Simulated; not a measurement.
C2H7OSb can be A, `[CH3][SbH][CH2]O`, or B, `[CH3][Sb]([CH3])[OH]`.

Computed with an electronic-structure code on PBE0-D4/def2-TZVP structures; ΔE is electronic, products minus reactants. CCSD(T)/CBS is the MP2 limit (def2-TZVPP, def2-QZVPP) plus CCSD(T) − MP2 in def2-TZVPP, frozen cores. DFT in def2-TZVPP. B3LYP here is the variant with VWN-RPA as its local correlation; programs differ in this. def2 core potentials past Kr. For Sb outer-core shells are correlated without core-valence functions, which leaves a few kJ/mol of doubt a bond. One conformer a species, not always the lowest.

Problem. Which is lower in electronic energy at CCSD(T)/CBS, and by how much? (An estimate is asked.)

Solution. The calculation gave: B, by 133.4 kJ/mol.

Problem. Give E(B) − E(A) in kJ/mol with B3LYP, PBE0-D4, CCSD/def2-TZVPP, r2SCAN-D4, B2PLYP, B3LYP-D4, ωB97M-V. (An estimate is asked.)

Solution. The program gave: B3LYP -124.1, PBE0-D4 -119.1, CCSD/def2-TZVPP -123.5, r2SCAN-D4 -127.0, B2PLYP -128.9, B3LYP-D4 -123.7, ωB97M-V -125.9. None reverses the order clearly.

Largest T1 diagnostic: 0.013.

Wall times of runs on species here (11 atoms): PBE0-D4/def2-TZVPP single point (2 runs), 2.1 to 2.7 s each; CCSD(T)/def2-TZVPP single point (2 runs), 2.6 to 3.4 min each. They ran on 4 threads of Arm Neoverse V1 or Arm Neoverse V2. The hosts were shared, and the program was a development build.
